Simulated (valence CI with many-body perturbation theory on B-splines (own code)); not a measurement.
Results of a calculation; reference values are marked as such.
Run record, At XXII

Method: configuration interaction combined with many-body perturbation theory (CI+MBPT): four valence electrons over a frozen Dirac-Fock core [Kr] 4d10 4f14, a basis of 11 s, 11 p, 10 d, 8 f, 5 g, 2 h functions for each j, with the one-electron correlation potential Σ1 (screened to all orders), the two-electron term Σ2, the three-electron term Σ3, Breit, model QED; selected single and double excitations, second order for the rest, scaled by the run's own slope (own B-spline code, finite nucleus).

Command, and the settings that its task file holds:

```sh
python run_cv.py task.json out
```

```
atom At  Z=85  mass_number=210  rms_radius_fm=5.5391
core [Kr] 4d10 4f14
valence 5s2 5p2
avg = 1
basis = M
breit = 1
cap = 32000
capref = 2000
cscale = 1
de = 0.0
dress = 0
eps = 2e-08
extrap = 1
h = 0.27
hh = 1
l2 = 3
lcore = 6
maxit = 60
n2 = 5
natural = 1
nlev = 150
nno = [5, 5, 5, 4, 2, 1]
nroot = 36
nsp = [6, 6, 5, 4, 3, 1]
pt2 = 1
qed = 1
rpa = 1
s1 = 1
s2 = 1
s3 = 1
screen = 1
tol = 2e-05
whole = 1
```

It took 2.3 min on 1 thread of Intel(R) Xeon(R) Platinum 8259CL CPU @ 2.50GHz (Skylake/Cascade Lake), on a shared host.

Log. The first blocks belong to the next ion, which gives the ionisation energy. Fields: 2J, parity (1 odd), roots, reference size, generating configurations, candidates as configurations/state functions, variational space P, stored matrix elements, Davidson steps; e2 is the range of second-order energies in hartree. The first line gives the box (bohr), its intervals, the orbitals and the steps of their self-consistent field. Window is the range of levels sought, series limit the energy at which the first omitted orbital would enter, core excitation an estimate of the first excitation out of the core, left out the lowest levels not solved, and shifts from estimates the range by which levels moved from their first estimate, all in cm⁻¹.

```
rmax 12.7 intervals 62 orbitals 83 references ['5s2 5p2', '5s 5p3', '5s2 5p 5d', '5p4', '5s 5p2 5d'] scf 5 t 2.2
2J=1 par=1 roots 2 ref 37 generators 5 cand 5816/8892 P 1884/2764 nnz 1.4e+06 it 5
2J=1 par=1 roots 2 ref 37 generators 14 cand 8011/12280 P 2563/3854 nnz 2.4e+06 it 4
   second order: generators 21 cand 11609/18123 e2 -0.00002 -0.00001
reference levels 1202, estimated 9, window 678671 1/cm; series limit 3651337, core excitation 848339
2J=0 par=0 roots 2 ref 53 generators 6 cand 10913/17755 P 2684/3765 nnz 1.9e+06 it 4
2J=0 par=0 roots 2 ref 53 generators 9 cand 18413/35271 P 3655/5327 nnz 3e+06 it 5
   second order: generators 18 cand 28664/57639 e2 -0.00004 -0.00003
2J=2 par=0 roots 1 ref 117 generators 3 cand 13835/58283 P 1860/5897 nnz 6.4e+06 it 4
2J=2 par=0 roots 1 ref 117 generators 7 cand 15957/70345 P 2705/8645 nnz 1.2e+07 it 5
   second order: generators 12 cand 27874/132733 e2 -0.00006 -0.00006
2J=4 par=0 roots 2 ref 162 generators 6 cand 17588/90075 P 1969/6400 nnz 6.4e+06 it 4
2J=4 par=0 roots 2 ref 162 generators 13 cand 21349/118404 P 3955/13847 nnz 2.6e+07 it 5
   second order: generators 24 cand 37305/256736 e2 -0.00008 -0.00008
2J=4 par=1 roots 2 ref 131 generators 7 cand 17690/78993 P 1784/6394 nnz 5.3e+06 it 4
2J=4 par=1 roots 2 ref 131 generators 14 cand 24443/142064 P 5085/19152 nnz 3.7e+07 it 5
   second order: generators 25 cand 35864/226832 e2 -0.00010 -0.00009
left out: unestimated 1007160, estimated 766150, shifts from estimates -11 to 38
operators 13.7
```

The Davidson iterations converged.

No measured spectrum was set against this ion. As an estimate, levels hold to about 250 cm⁻¹ or 0.2 % of their energy and the worst to 1 %, as in measured heavy ions of charge 2 to 7. The list stops below the first excitations out of the core.

| Property | Result |
| --- | --- |
| Valence energy | -96.85421 hartree |
| Ionisation energy | 587.75 eV (NIST: 600 ± 30 eV (theoretical)) |
| Reference configurations for the orbitals | 5s2 5p2, 5s 5p3, 5s2 5p 5d, 5p4, 5s 5p2 5d |
| Radial orbitals | 83 |
| Box radius | 12.72 bohr |
| Largest variational space | 19152 |
| Lowest levels | (5s^2 5p1/2^2) J=0 0.000, (5s^2 5p1/2 5p3/2) J=1 36.441, (5s^2 5p1/2 5p3/2) J=2 38.634, (5s^2 5p3/2^2) J=2 76.800, (5s^2 5p3/2^2) J=0 81.612 eV |

Levels are named by their leading jj configuration (3d3/2^4 stands for four electrons in 3d with j = 3/2), which in mixed levels can hold well under half, so a name can repeat and another be missing.
